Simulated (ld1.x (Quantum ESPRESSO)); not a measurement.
## Transferability test, TM potential for polonium (Po)

| Property | Result |
| --- | --- |
| Element | polonium (Po) |
| Generator | ld1.x (Quantum ESPRESSO) 7.5 |
| Type | norm-conserving Troullier–Martins (Kleinman–Bylander form) |
| Functional | PBE |
| Relativity | fully relativistic |
| Frozen core | [Xe] 4f14 |
| Valence charge | 16 |
| Reference configuration | 5d10 6s2 6p3 (charge +1) |
| Partial waves | 6s (bound): rc 1.45 bohr; 6p (bound): rc 1.95 bohr; 5d (bound): rc 1.28 bohr |
| Local potential | all-electron potential smoothed inside 1.40 bohr (lloc = -2) |
| Core correction | none |

Open shells are filled in proportion to 2j + 1 (rel_dist='average').

Energies are relative to the spin-unpolarised reference configuration 5d10 6s2 6p3; without spin polarisation the order of configurations can differ from experiment.

```
valence configuration  charge  ΔE all-electron (eV)  error AE − PS (meV)
         5d10 6s2 6p4       0                -9.386                 +9.7
         5d10 6s2 6p1      +3                42.945                  +42
         5d10 6s0 6p6       0                13.256                  -21
         5d10 6s1 6p5       0                 1.784                 -6.5
       5d10 6s2 6p4.3    -0.3               -10.823                  +15
```

Problem. What are ΔE and the potential's error for 5d10 6s2 6p2?

Solution. ΔE = 17.197 eV all-electron; the error (AE − PS) is +13 meV.

Problem. What are ΔE and the potential's error for 5d10 6s1 6p4?

Solution. ΔE = 11.865 eV all-electron; the error (AE − PS) is +6.7 meV.

Levels in the configuration 5d10 6s2 6p4.3:

```tsv
level	all-electron (eV)	pseudo (eV)
5d j=3/2	-32.818	-32.935
5d j=5/2	-29.381	-29.493
6s j=1/2	-14.630	-14.665
6p j=1/2	-5.349	-5.369
6p j=3/2	-3.041	-3.058
```

Note: ghost states, extra bound levels that the all-electron valence spectrum of the same l lacks: s at -44.8 eV, p3/2 at -1.40 eV. A true bound ghost makes a file unfit for plane-wave use.

Run time: the calculation behind this took 3.7 s of wall time on one thread (processor not recorded).
